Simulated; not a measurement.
The numbers below are computed, except where a source is named.
Po56+, configuration [Ar] 3d10. Code: a radial shooting solver on a logarithmic mesh with Libxc functionals. Model: Dirac Kohn-Sham, BLYP, spin-unpolarised, spherical densities, finite nucleus; Fermi nuclear charge, rms radius 5.5628 fm.

Normalised radial functions P(r) = r R(r) (large component), r in bohr:

r          3d3/2    4s1/2
0.001362  0.0004   0.3207
0.001731  0.0006   0.3732
0.002183  0.0010   0.4274
0.002775  0.0018   0.4848
0.0035    0.0031   0.5374
0.004449  0.0054   0.5825
0.00561   0.0095   0.6079
0.007132  0.0170   0.6028
0.009067  0.0303   0.5496
0.01143   0.0531   0.4364
0.01454   0.0938   0.2420
0.01833   0.1607  -0.0225
0.0233    0.2747  -0.3538
0.02939   0.4491  -0.6738
0.03736   0.7197  -0.9023
0.04712   1.0841  -0.8977
0.0599    1.5586  -0.5510
0.07554   2.0566   0.1055
0.09603   2.4920   0.8908
0.1211    2.6790   1.3315
0.154     2.4967   1.0171
0.1942    1.9596  -0.0776
0.2468    1.2174  -1.4369
0.3113    0.5837  -2.1115
0.3957    0.1902  -1.7733
0.499     0.0416  -0.9503
0.6344    0.0049  -0.2975
0.8       0.0003  -0.0506
1.017     0.0000  -0.0038

3d3/2: eigenvalue -5837.5 eV, 0 radial nodes, <r> = 0.147 bohr, 90 % of the charge inside 0.227 bohr. 4s1/2 (empty): eigenvalue -3577.7 eV, 3 radial nodes at r = 0.0180, 0.0731, 0.192 bohr, <r> = 0.325 bohr, 90 % of the charge inside 0.461 bohr.

Timing: the run behind this took 0.08 s of wall time on one thread (processor not recorded).
